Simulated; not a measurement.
Al(NH2tBu)Et3 (C₁₀H₂₆AlN), 38 atoms. Hardware: 4 threads of Intel Xeon 6975P-C on a shared host.

Correlated methods freeze 16 core orbitals.

Q: How many basis functions does each of these runs have, and roughly what does it cost? PBE-D4/def2-SVP, charge -1 doublet at the geometry of the charge 0 singlet, energy, from earlier orbitals; RPA@PBE/def2-SVP, charge 0 singlet, energy, from earlier orbitals; PBE0-D4/def2-SVP, charge 0 triplet at the geometry of the charge 0 singlet, energy; PBE-D4/def2-SVP, charge 0 singlet, relaxation, 16 steps; PBE0-D4/def2-SVP, charge 0 singlet, energy, from earlier orbitals; PBE-D4/def2-SVP, charge 1 doublet at the geometry of the charge 0 singlet, energy, from earlier orbitals; r2SCAN-D4/def2-SVP, charge 0 triplet at the geometry of the charge 0 singlet, energy, from earlier orbitals; PBE0-D4/def2-TZVP, charge 0 singlet, energy, from earlier orbitals; MP2/def2-SVP, charge 0 singlet, energy, from earlier orbitals; HF/STO-3G, charge 0 singlet, energy; PBE0-D4/def2-SVP, charge -1 doublet at the geometry of the charge 0 singlet, energy; PBE-D4/def2-TZVP, charge 0 singlet, energy and forces, from earlier orbitals.

A: Other jobs shared the machine, so times can vary by a factor of up to 3. A dash marks memory too small to be measured apart from the calling script's.

| run | functions | fitting or Cholesky vectors | wall time | peak host memory (GiB) |
| --- | --- | --- | --- | --- |
| HF/STO-3G, charge 0 singlet, energy | 90 | 1259 | 0.8 s | – |
| PBE0-D4/def2-SVP, charge 0 singlet, energy, from earlier orbitals | 302 | 3486 | 8 s | 2 |
| PBE-D4/def2-SVP, charge -1 doublet at the geometry of the charge 0 singlet, energy, from earlier orbitals | 302 | 3453 | 8.5 s | – |
| PBE-D4/def2-SVP, charge 1 doublet at the geometry of the charge 0 singlet, energy, from earlier orbitals | 302 | 3453 | 8.5 s | – |
| MP2/def2-SVP, charge 0 singlet, energy, from earlier orbitals | 302 | 3131 | 9 s | 1.3 |
| PBE-D4/def2-TZVP, charge 0 singlet, energy and forces, from earlier orbitals | 534 | 3358 | 10 s | 1.7 |
| RPA@PBE/def2-SVP, charge 0 singlet, energy, from earlier orbitals | 302 | 3131 | 14 s | 1.3 |
| PBE0-D4/def2-TZVP, charge 0 singlet, energy, from earlier orbitals | 534 | 3378 | 18 s | 3.4 |
| r2SCAN-D4/def2-SVP, charge 0 triplet at the geometry of the charge 0 singlet, energy, from earlier orbitals | 302 | 3453 | 19 s | 0.99 |
| PBE0-D4/def2-SVP, charge -1 doublet at the geometry of the charge 0 singlet, energy | 302 | 3486 | 27 s | 2.4 |
| PBE-D4/def2-SVP, charge 0 singlet, relaxation, 16 steps | 302 | 3453 | 52 s | – |
| PBE0-D4/def2-SVP, charge 0 triplet at the geometry of the charge 0 singlet, energy | 302 | 3486 | 91 s | 2.4 |
